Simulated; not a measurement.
input.yaml

```yaml
crystal:
  periodic: [false, false, false]
  atoms:
    - { symbol: C, position_ang: [-1.349968, 0.219628, 0.666478] }
    - { symbol: C, position_ang: [0.102968, 0.385706, 0.162498] }
    - { symbol: Si, position_ang: [1.195979, -1.060566, 0.693831] }
    - { symbol: C, position_ang: [0.148158, 0.530526, -1.372122] }
    - { symbol: Cl, position_ang: [-0.765031, 2.015859, -1.961944] }
    - { symbol: H, position_ang: [-1.965115, 1.067739, 0.338109] }
    - { symbol: H, position_ang: [-1.376754, 0.175869, 1.762699] }
    - { symbol: H, position_ang: [-1.800773, -0.701458, 0.274041] }
    - { symbol: H, position_ang: [0.517854, 1.308734, 0.595365] }
    - { symbol: H, position_ang: [2.544546, -0.851095, 0.224871] }
    - { symbol: H, position_ang: [0.681326, -2.28538, 0.131333] }
    - { symbol: H, position_ang: [1.192495, -1.152418, 2.13341] }
    - { symbol: H, position_ang: [1.18048, 0.649453, -1.742208] }
    - { symbol: H, position_ang: [-0.318968, -0.331698, -1.877562] }
basis:
  gaussian: { orbitals: STO-3G }
hamiltonian:
  xc: pbe0
  dispersion: d4
md:
  timestep: 0.5
  n_steps: 361
  ensemble: nve_milne
  temperature: 500.0
  initial_velocities: maxwell_boltzmann
  seed: 329955
scf:
  lower_state_search: "off"
```

Launched with:

```bash
$ dft run input.yaml --threads 1 --pin off --max-ram 2048MiB --backend cpu --events-out ev --progress --plain --runs-dir out
```

Hardware: 1 thread of Arm Neoverse V1, on a shared host.

Question: Roughly how long does this run take, and how much memory?

Answer: 14 min, with a peak of 0.098 GiB, for 362 ionic steps.
